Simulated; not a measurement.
Species: CH3B, SMILES `B[CH]` (charge 0, multiplicity 3).

### Question
Give a relaxed geometry from PBE0-D3(BJ)/def2-TZVP.

### Answer
This is not unique; one that fits is the end point of this relaxation (other conformers can exist; outside a Z-matrix the atoms follow the SMILES, hydrogens last).
Z-matrix (Å, degrees):
```
B
C 1 1.4964
H 2 1.0822 1 144.83
H 1 1.1964 2 120.80 3 -179.98
H 1 1.2017 4 119.30 2 -180.00
```
